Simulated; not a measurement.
Reactions of Cl2GaH2N (`[NH2][Ga]([Cl])[Cl]`).

Calculated with an electronic-structure code (gas phase, PBE0-D4/def2-TZVP geometries, no zero-point term in ΔE). CBS: MP2 limit from def2 TZ/QZ plus the TZ coupled-cluster correction, frozen cores. This one scheme is used for every species, atoms too. Functionals use def2-TZVPP. No spin–orbit coupling; open shells (•) take unrestricted orbitals. Spin–orbit coupling would lower the free atoms: a little for Cl; clearly for Ga. Bonds to Br, Ga are less sure, by a few kJ/mol each and by 10 to 20 or more in all where they break to atoms, as the def2 sets lack core-valence functions. Scalar relativity is left out up to krypton. One conformer a species, not always the lowest.

```
                                                               reaction  CCSD(T)/CBS(def2) (kcal/mol)
   `[NH2][Ga]([Cl])[Cl]` + `O[SiH3]` → `[NH2][Ga]([Cl])[O][SiH3]` + HCl                           9.8
              `[NH2][Ga]([Cl])[Cl]` + H₂S → `[NH2][Ga]([SH])[Cl]` + HCl                           5.7
`[NH2][Ga]([Cl])[Cl]` + `CC(C)(C)O` → `CC(C)(C)[O][Ga]([Cl])[Cl]` + NH₃                          -2.9
                        `[NH2][Ga]([Cl])[Cl]` → 2 Cl• + Ga• + 2 H• + N•                             ?
               `[NH2][Ga]([Cl])[Cl]` + H–F → `[NH2][Ga]([F])[Cl]` + HCl                           9.2
              `[NH2][Ga]([Cl])[Cl]` + HBr → `[NH2][Ga]([Cl])[Br]` + HCl                          -2.9
                `[NH2][Ga]([Cl])[Cl]` + H–F → `[F][Ga]([Cl])[Cl]` + NH₃                          -5.2
             `[NH2][Ga]([Cl])[Cl]` + NH₃ → `[NH2][Ga]([NH2])[Cl]` + HCl                          18.3
           `[NH2][Ga]([Cl])[Cl]` + CH₃NH₂ → `C[NH][Ga]([Cl])[Cl]` + NH₃                             ?
            `[NH2][Ga]([Cl])[Cl]` + CH₃OH → `C[O][Ga]([NH2])[Cl]` + HCl                             ?
```

Question: Fill in the missing values. (An estimate is asked.)

Answer: the program gave: `[NH2][Ga]([Cl])[Cl]` → 2 Cl• + Ga• + 2 H• + N•: +441.0 kcal/mol; `[NH2][Ga]([Cl])[Cl]` + CH₃NH₂ → `C[NH][Ga]([Cl])[Cl]` + NH₃: -1.3 kcal/mol; `[NH2][Ga]([Cl])[Cl]` + CH₃OH → `C[O][Ga]([NH2])[Cl]` + HCl: +14.4 kcal/mol.

Largest T1 diagnostic: 0.013, for Ga•.

Wall times of runs on species here (2 to 17 atoms): PBE0-D4/def2-TZVPP single point (19 runs), 0.15 to 10 s each on 2 to 4 threads, plus one NVIDIA H100 GPU for one of the runs; PBE0-D4/def2-TZVP vibrational analysis (16 runs), 1.2 s to 2.4 min each on 2 to 4 threads, plus one NVIDIA H100 GPU for one of the runs. They ran on various AMD EPYC and Arm Neoverse processors (where recorded). Some hosts and some GPUs were shared, so the times are rough. The program was a development build.
